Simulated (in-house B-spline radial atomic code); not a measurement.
Settings and results of a run for the radium ion Ra⁶⁺. All numbers are computed (scalar-relativistic (X2C) Hartree-Fock, spin-polarised, averaged over the determinants with the given up and down occupations; Fermi nucleus of rms radius 5.7211 fm) with a B-spline radial code for spherical atoms, not measured.

Command:
```bash
python run_scf.py task.json out
```
Settings (nuclear radius in fm, mass in u):
```
Z                88
configuration    [Xe] 4f14 5d10 6s2 6p2
hamiltonian      x2c
method           hf
spin_polarised   True
nucleus          fermi
rms_radius       5.7211
atomic_mass      226.02541
speed_of_light   137.035999084
```

Output (hartree, bohr):
```
 radial grid: 68 intervals, B-splines of order 8, outer radius 28.6567 bohr

 iter        energy (Eh)    residual
    1      -24958.044223    1.19e+00
    2      -24965.966992    2.59e-01
    3      -24966.828025    8.72e-02
    4      -24966.900797    3.20e-02
    5      -24966.912557    6.81e-03
    6      -24966.913216    1.73e-03
    7      -24966.913268    4.08e-04
    8      -24966.913269    4.64e-05
    9      -24966.913269    3.01e-06
   10      -24966.913269    5.80e-07

 total energy                    -24966.91327
 kinetic                           29913.9022
 electron-nucleus                 -63695.7434
 electron-electron                  8814.9279

 orbital      occ     eigenvalue          <r>       <r^2>       <1/r>       r_max
 1s up      1.000     -3843.6044    0.0136457 0.000267007      129.44    0.007733
 1s down    1.000     -3843.5980    0.0136457 0.000267006      129.44    0.007733
 2s up      1.000      -714.5227    0.0601874  0.00436331     30.7836      0.0514
 2s down    1.000      -714.5201    0.0601872  0.00436328     30.7836      0.0514
 2p up      3.000      -606.5782    0.0556291  0.00380807     23.3379     0.04284
 2p down    3.000      -606.5723    0.0556295  0.00380813     23.3377     0.04284
 3s up      1.000      -182.0263     0.156952   0.0283495     10.9412      0.1459
 3s down    1.000      -182.0210     0.156953   0.0283496      10.941      0.1459
 3p up      3.000      -151.1397     0.159846   0.0297737      9.0002      0.1469
 3p down    3.000      -151.1319     0.159851   0.0297753     8.99983      0.1469
 3d up      5.000      -120.5243     0.146287   0.0250436      8.1907      0.1203
 3d down    5.000      -120.5211     0.146286   0.0250434     8.19072      0.1203
 4s up      1.000       -48.0852     0.343465    0.133214     4.57085      0.3264
 4s down    1.000       -48.0741     0.343486    0.133227     4.57025      0.3264
 4p up      3.000       -37.7639     0.366225    0.152458     3.89406      0.3451
 4p down    3.000       -37.7510      0.36627     0.15249     3.89328      0.3451
 4d up      5.000       -26.0801     0.382949     0.16893       3.465      0.3504
 4d down    5.000       -26.0736     0.382901    0.168886     3.46538      0.3504
 5s up      1.000       -12.3864     0.736528    0.605764     1.93117      0.6921
 5s down    1.000       -12.3569     0.737351    0.607082     1.92832      0.6926
 5p up      3.000        -9.1774      0.82482    0.763271     1.63779      0.7635
 5p down    3.000        -9.1492     0.824751    0.762443     1.63624      0.7644
 4f up      7.000       -13.6053     0.386855     0.17606      3.0873       0.309
 4f down    7.000       -13.6005     0.386804    0.176014     3.08764       0.309
 5d up      5.000        -5.3480     0.985627     1.10185      1.3288      0.8784
 5d down    5.000        -5.3247     0.978668     1.08428     1.33692      0.8771
 6s up      1.000        -3.7935      1.60357     2.85205    0.825558       1.499
 6s down    1.000        -3.5681      1.58971     2.80921    0.839274       1.487
 6p up      2.000        -2.9190      1.84637     3.78324     0.69937       1.727
```


One-electron X2C: radii and densities carry no picture-change correction, so inner-shell <1/r> comes out high (for 1s by about 2 % at Z = 33, 5 % at 54, 10 % at 75, 30 % at 118) and <r> low.

Time and hardware: a run of the calculation behind this took 0.35 s of wall time on one thread (processor not recorded).
